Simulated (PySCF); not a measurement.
This quintet lies 0.44 eV below the relaxed triplet at the level B3LYP-D3(BJ)/def2-TZVP // PBE-D3(BJ)/def2-SVP (PySCF); other levels give the other order.

B3LYP has the VWN-RPA correlation part, as in Gaussian. 

[Fe(formamidinato)2] (charge 0, multiplicity 5)

Level of theory: B3LYP-D3(BJ)/def2-TZVP // PBE-D3(BJ)/def2-SVP run with PySCF 2.14.0.

highest occupied spin orbital: -5.18 eV
dipole moment: 0.00 D
charge on the central atom (Mulliken): 0.59 e
charge on the central atom (meta-Löwdin): 1.10 e
spin population on the central atom (Mulliken): 3.75
total energy: -1562.7796 Ha
cost: around 29 core-minutes (rough)

```xyz
13

Fe     0.0000     0.0000    -0.0001
C      1.6875     1.7493    -0.1206
N      0.5996     1.7429    -0.8877
N      1.7756     0.7191     0.7179
H      2.4621     2.5523    -0.1758
H      0.4879     2.5148    -1.5484
H      2.5947     0.6806     1.3280
C     -1.6875    -1.7493     0.1205
N     -0.6359    -1.8168    -0.6929
N     -1.7393    -0.6452     0.8624
H     -2.4620    -2.5523     0.1760
H     -0.5529    -2.6472    -1.2831
H     -2.5297    -0.5482     1.5032
```
Charge 0, spin multiplicity 5.
